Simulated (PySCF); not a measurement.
Species: C5H7F3GeO.
Geometry (PBE0-D3(BJ)/def2-SVP, Å), atoms numbered from 1 in this order:
```xyz
17
C5H7F3GeO angstrom
F      3.7907   -0.3195    0.9099
C      2.7182    0.2505    0.3948
F      2.5931    1.4657    0.9287
F      2.9120    0.4097   -0.9133
O      1.6691   -0.5455    0.6667
C      0.3874   -0.2473    0.2430
C      0.0087    0.8537   -0.4250
C     -1.4334    1.0172   -0.8093
Ge    -2.2786   -0.6103   -0.0825
C     -0.5815   -1.3206    0.6221
H      0.7264    1.6319   -0.6945
H     -1.5586    1.0925   -1.9022
H     -1.8676    1.9352   -0.3804
H     -3.3106   -0.3304    1.0233
H     -2.9049   -1.5172   -1.1555
H     -0.2943   -2.2831    0.1690
H     -0.5921   -1.4691    1.7137
```

Level: PBE0/pcSseg-1 in PySCF, non-relativistic, on one gas-phase PBE0-D3(BJ)/def2-SVP geometry that isn't relaxed in the solvent. The solvent is an IEF-PCM continuum (van der Waals radii × 1.2). Specific hydrogen bonds and non-electrostatic terms are outside this model. Spin–orbit coupling is left out although an atom past zinc is present.

| run | E − E(gas) (kJ/mol) | HOMO (eV) | HOMO–LUMO gap (eV) | dipole (D) |
| --- | --- | --- | --- | --- |
| gas | 0.00 | -7.11 | 7.41 | 2.18 |
| P | -4.35 | -7.03 | 7.42 | 2.38 |
| Q | -9.14 | -6.98 | 7.43 | 2.58 |

Question: The runs were made in benzene and methanol. Which run belongs to which solvent?

Answer: P = benzene, Q = methanol. The dielectric constants are 2.271 (benzene), 32.61 (methanol), and the energy falls further as ε rises. In this model the ground state sees the solvent through ε alone.

Question: How constant is the ratio of the lowering to (ε − 1)/(2ε + 1)?

Answer: 
```
 solvent  (ε − 1)/(2ε + 1)  E − E(gas) (kJ/mol)  ratio (kJ/mol)  polarisation term (kJ/mol)
 benzene             0.229                -4.35           -19.0                       -4.54
methanol             0.477                -9.14           -19.2                       -9.94
```

The ratio changes by +0.9 % in size from benzene to methanol. The polarisation term is half the interaction of the solute with the induced surface charges.

Time and hardware: 3 timed runs behind this (PBE0/pcSseg-1 NMR shielding; inputs of 17 atoms) took 50 to 53 s of wall time each, on one thread of Arm Neoverse V1. The hosts were shared with other jobs.
